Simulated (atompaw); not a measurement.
What one change does to a pseudopotential (protactinium (Pa), PAW (atompaw))

| Property | Result |
| --- | --- |
| Element | protactinium (Pa) |
| Generator | atompaw 4.2.0.5 |
| Type | PAW |
| Functional | PBE |
| Relativity | scalar-relativistic |
| Frozen core | [Xe] 4f14 5d10 |
| Valence charge | 13 |
| Reference configuration | 5f2 6s2 6p6 6d1 7s2 7p0 |
| Partial waves | 6s (bound): rc 2.80 bohr; 7s (bound): rc 3.00 bohr; 6p (bound): rc 2.05 bohr; 7p (bound, empty): rc 2.50 bohr; 6d (bound): rc 3.00 bohr; 6d channel at 0.55 Ry: rc 3.00 bohr; 5f (bound): rc 3.00 bohr; 5f channel at 1.35 Ry: rc 1.95 bohr |
| Local potential | troulliermartins scheme with l = 4 at -0.5 Ry, radius 1.95 bohr |
| Core correction | smooth core density matched at 2.10 bohr |
| Augmentation charge | sinc compensation charge, radius 2.25 bohr; PAW radius 3.00 bohr; waves and projectors: custom polynom vanderbiltortho |

All-electron outer shells of the reference configuration (PBE, scalar-relativistic, ld1.x):

```json
{"shell": "5p", "level (eV)": "-196.92", "outermost node (bohr)": "0.41", "outermost maximum (bohr)": "0.71"}
{"shell": "5d", "level (eV)": "-93.11", "outermost node (bohr)": "0.43", "outermost maximum (bohr)": "0.82"}
{"shell": "6s", "level (eV)": "-45.67", "outermost node (bohr)": "0.80", "outermost maximum (bohr)": "1.39"}
{"shell": "6p", "level (eV)": "-22.40", "outermost node (bohr)": "0.91", "outermost maximum (bohr)": "1.65"}
{"shell": "7s", "level (eV)": "-4.16", "outermost node (bohr)": "1.79", "outermost maximum (bohr)": "3.54"}
{"shell": "6d", "level (eV)": "-2.37", "outermost node (bohr)": "1.10", "outermost maximum (bohr)": "2.46"}
{"shell": "5f", "level (eV)": "-2.35", "outermost node (bohr)": "0.45", "outermost maximum (bohr)": "1.11"}
{"shell": "7p", "level (eV)": "-1.16", "outermost node (bohr)": "2.27", "outermost maximum (bohr)": "5.02"}
```

Change: all radii scaled by about 1.05 (s 2.92, p 2.14, d 3.14, f 3.14 bohr); local potential troulliermartins scheme with l = 4 at -0.5 Ry, radius 2.04 bohr; augmentation sinc compensation charge, radius 2.36 bohr; PAW radius 3.14 bohr; waves and projectors: custom polynom vanderbiltortho; core correction smooth core density matched at 2.20 bohr.

Cutoffs: the cutoffs (Ry, on a coarse ladder) from which the occupation-weighted sum of valence levels, in a spherical-Bessel basis at the reference potential, stays within 10 and 1 mRy of its value at 400 Ry; they do not see the model core or the augmentation charge, which bear on the density cutoff.

Problem. What does the change do?

Solution. The potential gets softer (15 Ry and 25 Ry → 12 Ry and 21 Ry); both files keep a bound ghost (s). A larger radius leaves more room for a smooth pseudo-wave, so fewer plane waves are needed.

| quantity | base | changed |
| --- | --- | --- |
| cutoff, loose | 15 Ry | 12 Ry |
| cutoff, tight | 25 Ry | 21 Ry |
| loose cutoff by channel (10 mRy a level) | s 6 Ry, p 10 Ry, d 8 Ry, f 12 Ry | s 6 Ry, p 10 Ry, d 8 Ry, f 10 Ry |
| bound ghosts | s | s |
| lowest overlap eigenvalue by channel | s 0.63, p 0.58, d 0.95, f 1.00 | s 0.60, p 0.84, d 0.94, f 1.00 |

 A true bound ghost makes a file unfit for plane-wave use even where its test errors are small: the radial tests pick states by their node count and pass the ghost by. The cutoffs see the waves, projectors and local potential, not the compensation charge or the core.

Of two timed runs behind this, the shorter took 12 s of wall time and the longer 13 s, on one thread (processor not recorded).
